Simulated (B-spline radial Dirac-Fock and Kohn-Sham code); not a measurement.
Es⁵⁺: scattering cross sections and density moments

System: einsteinium as Es⁵⁺, 1s2 2s2 2p6 3s2 3p6 3d10 4s2 4p6 4d10 4f14 5s2 5p6 5d10 5f8 6s2 6p6.

Input of the calculation (task.json; shells as n, l, electrons):

```json
{"items": [{
  "Z": 99,
  "q": 5,
  "cfg": [[1, 0, 2], [2, 0, 2], [2, 1, 6], [3, 0, 2], [3, 1, 6], [3, 2, 10], [4, 0, 2], [4, 1, 6], [4, 2, 10], [4, 3, 14], [5, 0, 2], [5, 1, 6], [5, 2, 10], [5, 3, 8], [6, 0, 2], [6, 1, 6]],
  "A": 252,
  "rrms": 5.8505,
  "do": ["scatter"],
  "s": [0.0, 0.05, 0.1, 0.15, 0.2, 0.25, 0.3, 0.35, 0.4, 0.45, 0.5, 0.6, 0.7, 0.8, 0.9, 1.0, 1.1, 1.2, 1.4, 1.6, 1.8, 2.0, 2.5, 3.0, 3.5, 4.0, 5.0, 6.0],
  "pz": [0, 0.1, 0.14, 0.2, 0.27, 0.38, 0.53, 0.75, 1.0, 1.5, 2.0, 2.9, 4.0, 5.6, 7.8, 11.0, 15.0, 21.0, 30.0, 42.0, 59.0],
  "hv_scatter": [1000, 2000, 5000, 20000, 50000, 100000, 200000, 500000]
}]}
```

Launch: `python xray_run.py task.json out`

Method: Dirac-Fock orbitals of the configuration average with a finite nucleus. Computed with an atomic code on a B-spline grid.

| Property | Result |
| --- | --- |
| Sum of ⟨r⟩ | 44.76 bohr |
| Sum of ⟨r²⟩ | 41.78 bohr² |
| Sum of ⟨1/r⟩ | 900.04 per bohr |
| Langevin diamagnetic susceptibility | -33.1 × 10⁻⁶ cm³/mol |
| Lamb shielding (α²/3)Σ⟨1/r⟩ | 15980 ppm |

Coherent scattering is the Thomson cross section weighted by f₀², without anomalous dispersion; incoherent scattering is Klein-Nishina weighted by S. The Lamb formula is the non-relativistic shielding expression. Electron correlation is left out.

```
hν (keV)  coherent (b)  incoherent (b)  incoherent per electron (b)
       1          5756          0.6504                      0.00692
       2          5430           2.235                       0.0238
       5          4065           7.792                       0.0829
      20          1266           24.59                        0.262
      50         366.1           35.06                        0.373
     100         121.2           37.61                        0.400
     200         36.80           34.64                        0.368
     500         6.926           26.28                        0.280
```

Incoherent scattering overtakes coherent scattering between 200 and 500 keV.
